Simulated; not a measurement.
The numbers below are computed, except where a source is named.
All-electron atom: Es3+ in [Rn] 5f8 6d2 (not the ground configuration). Code: a radial shooting solver on a logarithmic mesh with Libxc functionals. Model: non-relativistic Kohn-Sham, PBE, spin-polarised, spherical densities, point nucleus; open shells are filled with parallel spins first (spin-orbit coupling, left out, can overturn this in heavy ions); relativity is left out, which matters for an element this heavy.

Normalised radial functions P(r) = r R(r), r in bohr:

r	6p down	6d up
0.00111	0.0012	0.0000
0.001517	0.0022	0.0000
0.002089	0.0041	0.0000
0.002854	0.0073	0.0001
0.003898	0.0129	0.0003
0.005369	0.0228	0.0007
0.007334	0.0385	0.0017
0.01002	0.0625	0.0039
0.01369	0.0960	0.0088
0.01885	0.1370	0.0194
0.02575	0.1708	0.0396
0.03518	0.1716	0.0740
0.04806	0.1041	0.1229
0.06619	-0.0486	0.1720
0.09043	-0.2099	0.1764
0.1235	-0.2221	0.0837
0.1688	0.0191	-0.1035
0.2324	0.3161	-0.2504
0.3175	0.2237	-0.1497
0.4338	-0.2621	0.1764
0.5974	-0.4894	0.3869
0.8161	0.0019	0.1582
1.115	0.7066	-0.3541
1.523	0.9390	-0.7384
2.098	0.6365	-0.7535
2.866	0.2525	-0.4890
3.915	0.0544	-0.2031
5.348	0.0053	-0.0473
7.365	0.0002	-0.0046
10.06	0.0000	-0.0002

6p down: eigenvalue -52.336 eV, 4 radial nodes at r = 0.0606, 0.166, 0.371, 0.815 bohr, <r> = 1.62 bohr, 90 % of the charge inside 2.31 bohr. 6d up: eigenvalue -28.818 eV, 3 radial nodes at r = 0.144, 0.371, 0.905 bohr, <r> = 2.10 bohr, 90 % of the charge inside 3.08 bohr.

Run time: the calculation behind this took 0.24 s on one thread (processor not recorded).
